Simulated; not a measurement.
Reactions of CH4BFOSi, SMILES `O=CB[SiH2]F`.

Program: an electronic-structure code. Geometries: PBE0-D4/def2-TZVP. ΔE: electronic, gas phase. CCSD(T)/CBS is the MP2 limit (def2-TZVPP, def2-QZVPP) plus CCSD(T) − MP2 in def2-TZVPP, frozen cores. This one scheme is used for every species. Functionals use def2-TZVPP. def2 core potentials past Kr. For Sn outer-core shells are correlated without core-valence functions, which leaves a few kJ/mol of doubt a bond. Each species was taken in one conformer, which may not be the lowest. Close contacts that the SMILES don't draw, and that count in the energies: B···O 1.95 Å in `O=CB[SiH2]F`.

```csv
reaction,MP2/CBS(def2) (kcal/mol),HF/CBS(def2) (kcal/mol),ωB97X-V (kcal/mol),PBE0-D4 (kcal/mol)
`O=CB[SiH2]F` + HCl → `F[SiH2]Cl` + `BC=O`,-30.0,-34.4,-27.8,-25.8
`O=CB[SiH2]F` + `C=CCC[SiH3]` → `F[SiH2]BC[SiH3]` + `C=CCC=O`,-14.1,-20.8,-14.6,-14.6
`O=CB[SiH2]F` + `BCB(C)O` → `BCB[SiH2]F` + `CB(O)C=O`,-1.5,-8.1,-2.6,-1.3
`O=CB[SiH2]F` + `CCS` → `CBC=O` + `F[SiH2]CS`,-16.5,-21.7,-15.7,-14.4
`O=CB[SiH2]F` + `CC(C)[SiH3]` → `CC([SiH3])[SiH2]F` + `CBC=O`,-19.5,-24.7,-18.6,-17.4
`O=CB[SiH2]F` + `C=C(S)S` → `C=C(S)S[SiH2]F` + `BC=O`,-20.9,-20.7,-18.1,-17.1
`O=CB[SiH2]F` + `C=C[CH2][SnH3]` → `F[SiH2][BH][SnH3]` + `C=CCC=O`,1.3,-9.4,-1.7,-0.9
`O=CB[SiH2]F` + `[BH2][SnH2][OH]` → `BB[SiH2]F` + `O=[CH][SnH2][OH]`,2.0,-3.3,-0.9,-1.0
`O=CB[SiH2]F` + `C[SiH2]N` → `C[SiH2]N[SiH2]F` + `BC=O`,-24.9,-28.5,-22.8,-20.5
`O=CB[SiH2]F` + `C=CB(S)Cl` → `C=CB(S)[SiH2]F` + `O=CBCl`,1.0,-4.7,0.2,0.9
```

Give the CCSD(T)/CBS values in the same order. (Estimate.)

Computed: -28.0, -14.3, -2.4, -15.7, -18.6, -18.9, -0.9, 0.4, -23.6, -0.1 kcal/mol.

Largest T1 diagnostic: 0.021, for `BC=O`.

Wall times of runs on species here (2 to 15 atoms): PBE0-D4/def2-TZVPP single point (27 runs), 0.2 to 7 s each; wB97X-V/def2-TZVPP single point (27 runs), 0.6 to 22 s each; PBE0-D4/def2-TZVP relaxation (27 runs), 0.65 s to 2.2 min each; PBE0-D4/def2-TZVP vibrational analysis (19 runs), 1.5 s to 13 min each. They ran on 2 to 4 threads of various AMD EPYC, Arm Neoverse and Intel Xeon processors (where recorded). Some hosts were shared, so the times are rough. The program was a development build.
